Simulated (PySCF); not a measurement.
Al(H)2(Me)(AsH3) (CH8AlAs), SMILES [AsH3].[CH3][AlH2] (of its parts, which are bonded in the computed structure), neutral, multiplicity 1. Atoms are numbered in the order given.

```xyz
11

Al     0.7903    -1.3660     0.0000
H      1.6133    -1.2469     1.3687
H      1.6133    -1.2469    -1.3687
C     -0.9472    -2.3058     0.0000
H     -0.7904    -3.3995     0.0000
H     -1.5555    -2.0766    -0.8921
H     -1.5555    -2.0766     0.8921
As    -0.0880     1.0985     0.0000
H     -0.9556     1.5766     1.1346
H     -0.9556     1.5766    -1.1346
H      0.8978     2.2363     0.0000
```
Charge 0, spin multiplicity 1.

The structure is a stationary point at ωB97X-D3(BJ)/def2-SVP. The structure was generated by enumeration; whether it is a known compound was not checked.

These are PBE/def2-TZVP in PySCF values and carry that method's errors.

Symmetry labels are those of the subgroup Cs that the program uses (full group Cs).

### Question
List the valence orbital energies around the gap with their symmetry. (An estimate is asked for; the answer gives what the named calculation found.)

### Answer

```csv
orbital,symmetry,energy (eV)
HOMO−7,A',-10.28
HOMO−6,A",-10.27
HOMO−5,A',-9.88
HOMO−4,A",-9.07
HOMO−3,A',-9.05
HOMO−2,A',-7.34
HOMO−1,A",-6.38
HOMO,A',-6.26
LUMO,A',-1.09
LUMO+1,A",-0.99
LUMO+2,A',-0.90
LUMO+3,A',0.21
```
